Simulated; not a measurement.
Reactions of `[SiH3][GeH2][GeH2][GeH3]`.

Computed with an electronic-structure code on PBE0-D4/def2-TZVP structures; ΔE is electronic, products minus reactants. CCSD(T)/CBS is the MP2 limit (def2-TZVPP, def2-QZVPP) plus CCSD(T) − MP2 in def2-TZVPP, frozen cores. This one scheme is used for every species. Functionals use def2-TZVPP. For Ge outer-core shells are correlated without core-valence functions, which leaves a few kJ/mol of doubt a bond. Scalar relativity is left out up to krypton. Each species was taken in one conformer, which may not be the lowest.

```
                                                                                                                                 reaction  PBE-D4 (eV)  r2SCAN-D4 (eV)  CCSD(T)/CBS(def2) (eV)
                                                    `[SiH3][GeH2][GeH2][GeH3]` + `OB(F)CF` → `F[CH2][GeH2][GeH3]` + `O[B](F)[GeH2][SiH3]`         0.86            0.90                    0.88
`[SiH3][GeH2][GeH2][GeH3]` + `[SiH3][SiH2][SiH2][GeH2][SiH2][SiH3]` → `[SiH3][SiH2][GeH2][GeH2][GeH2][SiH3]` + `[SiH3][SiH2][SiH2][GeH3]`         0.00            0.00                   -0.01
                                    `[SiH3][GeH2][GeH2][GeH3]` + `BN(C=C)[SiH2][SiH3]` → `[SiH3][SiH2][GeH2][GeH2][GeH2][SiH3]` + `BNC=C`        -0.23           -0.13                   -0.07
                                                       `[SiH3][GeH2][GeH2][GeH3]` + fluoromethane → `F[CH2][GeH2][GeH3]` + `[SiH3][GeH3]`         0.76            0.74                    0.78
                                                         2 `[SiH3][GeH2][GeH2][GeH3]` → `[GeH3][GeH2][GeH2][GeH2][GeH2][GeH3]` + disilane        -0.06           -0.04                   -0.06
                                                                   `[SiH3][GeH2][GeH2][GeH3]` + `C#CO` → digermane + `C#C[O][GeH2][SiH3]`         0.12            0.03                    0.08
```

Largest T1 diagnostic: 0.014, for `BN(C=C)[SiH2][SiH3]`.

Wall times of runs on species here (5 to 20 atoms): PBE0-D4/def2-TZVPP single point (16 runs), 0.45 to 12 s each on 2 to 11 threads, plus one NVIDIA H100 GPU for 5 of the runs; PBE0-D4/def2-TZVP vibrational analysis (11 runs), 7.5 s to 4 min each on 2 to 8 threads, plus one NVIDIA H100 GPU for 2 of the runs. They ran on various AMD EPYC, Arm Neoverse and Intel Xeon processors (where recorded). Some hosts and some GPUs were shared, and the program was a development build.
